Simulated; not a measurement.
He I, configuration [He].

Calculated with a radial shooting solver on a logarithmic mesh with Libxc functionals: Dirac Kohn-Sham, PBE, spin-unpolarised, spherical densities, point nucleus.

Energy parts (eV):
| part | energy |
|---|---|
| total | -78.725 |
| kinetic | 77.726 |
| electron-nucleus | -183.135 |
| Hartree | 55.154 |
| exchange-correlation | -28.469 |

Orbitals (lengths in bohr, moments of r in powers of bohr; r(max) is where P^2 peaks; r(90%) holds 90 % of the orbital's charge):
orbital,occ.,eigenvalue (eV),<r^4>,<1/r>,r(90%),r(max)
1s1/2,2,-15.7637,4.648,1.683,1.74,0.5602

The highest occupied level is 1s1/2 at -15.764 eV. For comparison, the ionisation energy in NIST's Atomic Spectra Database is 24.587 eV (measured). In exact Kohn-Sham theory the highest level is minus the ionisation energy, but local and semilocal functionals leave it too shallow, through self-interaction and a potential that decays too fast; potentials with the right tail come closer. The density falls to 0.001 e/bohr^3 at r = 2.56 bohr. Summed over all electrons, <r^2> = 2.509 bohr^2, which gives a Langevin (diamagnetic) susceptibility term of -1.99 x 10^-6 cm^3/mol.

Timing: the calculation behind this needed 0.04 s on one thread (processor not recorded).
